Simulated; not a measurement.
Start from `C=C[Si](N)(O)Cl` and change one atom or group to get `C=C[Si](O)(Cl)Cl`.

PBE0-D4/def2-TZVP geometries, multiplicity 1. Each molecule was computed in one conformer, which needn't be the lowest.

```csv
property,`C=C[Si](N)(O)Cl`
LUMO energy (B3LYP/def2-TZVPP) / eV,-0.93
size of the dipole moment (ωB97M-V/def2-TZVPP) / D,3.03
HOMO energy (ωB97M-V/def2-TZVPP) / eV,-10.25
size of the dipole moment (PBE/def2-TZVPP) / D,2.92
size of the dipole moment (B3LYP/def2-TZVPP) / D,3.01
HOMO energy (B3LYP/def2-TZVPP) / eV,-7.63
```

Question: Give the same properties after the change, and the shifts. (An estimate is asked.)

Answer: the program gave:
| property | `C=C[Si](O)(Cl)Cl` | shift |
| --- | --- | --- |
| LUMO energy (B3LYP/def2-TZVPP) / eV | -1.11 | -0.18 |
| size of the dipole moment (ωB97M-V/def2-TZVPP) / D | 1.33 | -1.70 |
| HOMO energy (ωB97M-V/def2-TZVPP) / eV | -10.63 | -0.38 |
| size of the dipole moment (PBE/def2-TZVPP) / D | 1.30 | -1.62 |
| size of the dipole moment (B3LYP/def2-TZVPP) / D | 1.31 | -1.70 |
| HOMO energy (B3LYP/def2-TZVPP) / eV | -8.13 | -0.50 |

With PBE0 the HOMO falls by 0.50 eV and the LUMO falls by 0.19 eV, so the gap widens by about 0.31 eV. PBE moves the HOMO by -0.77 eV and ωB97M-V by -0.38 eV. Dipoles are sizes alone; their direction can turn.

B3LYP here is the variant with VWN-RPA as its local correlation; programs differ in this.

Positive LUMOs are unbound, so they and the gaps depend on the basis.

Wall-clock times of runs on species here (10 to 12 atoms): PBE0-D4/def2-TZVPP single point (2 runs), 2.6 to 12 s each; wB97M-V/def2-TZVPP single point (2 runs), 5 to 12 s each; B97M-V/def2-TZVPP single point, 11 s; PBE0-D4/def2-TZVP relaxation (2 runs), 20 to 25 s each; PBE0-D4/def2-TZVP vibrational analysis, 77 s. They ran on one NVIDIA H100 GPU, with 2 threads of AMD EPYC 7R13. The hosts and some GPUs were shared, and the program was a development build.
